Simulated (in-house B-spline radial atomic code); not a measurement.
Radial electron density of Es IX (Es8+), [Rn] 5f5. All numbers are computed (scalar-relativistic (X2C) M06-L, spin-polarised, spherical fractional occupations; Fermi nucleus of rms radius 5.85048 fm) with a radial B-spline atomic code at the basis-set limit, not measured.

One-electron X2C: radii and densities carry no picture-change correction, so inner-shell <1/r> comes out high (for 1s by about 2 % at Z = 33, 5 % at 54, 10 % at 75, 30 % at 118) and <r> low.

Columns: r (bohr), 4πr²n(r) (electrons per bohr), bar.

```
0.000202    10.14 ##
 0.00025    13.07 ###
 0.00031    16.72 ####
0.000385    21.27 #####
0.000477    26.78 ######
0.000591     33.5 #######
0.000732    41.61 #########
0.000908    51.36 ###########
 0.00112    62.49 ##############
 0.00139    75.64 #################
 0.00173    90.56 ####################
 0.00214    106.2 ########################
 0.00265    122.3 ###########################
 0.00329    137.7 ##############################
 0.00408    150.4 #################################
 0.00505    158.6 ###################################
 0.00626    160.6 ####################################
 0.00776    155.7 ##################################
 0.00962    145.2 ################################
  0.0119    133.5 ##############################
  0.0148    126.9 ############################
  0.0183    132.7 #############################
  0.0227    153.1 ##################################
  0.0281    180.3 ########################################
  0.0349    198.7 ############################################
  0.0432    193.5 ###########################################
  0.0536    169.9 ######################################
  0.0664    155.7 ##################################
  0.0823    170.7 ######################################
   0.102    193.2 ###########################################
   0.126    180.8 ########################################
   0.157    137.8 ###############################
   0.194    123.2 ###########################
   0.241    141.8 ###############################
   0.298    134.2 ##############################
    0.37    88.01 ###################
   0.458    55.53 ############
   0.568    49.85 ###########
   0.704    42.63 #########
   0.872     28.6 ######
    1.08    18.82 ####
    1.34    12.18 ###
    1.66    5.963 #
    2.06    1.745 
    2.55   0.2507 
    3.16  0.01802 
    3.92 0.0006064 
    4.85 2.177e-06
```

On this grid the curve has 4 maxima, near 0.00626, 0.0349, 0.102, 0.241 bohr.

The 5f up radial function P(r) = rR(r), positive near the nucleus:

```tsv
r (bohr)	P
0.0183	0.002206
0.0281	0.009188
0.0432	0.03478
0.0664	0.1132
0.102	0.2942
0.157	0.548
0.241	0.5844
0.37	0.03101
0.568	-0.8451
0.872	-1.132
1.34	-0.6685
2.06	-0.1784
3.16	-0.01444
```

The run behind this needed 3.9 s of wall time on one thread (processor not recorded).
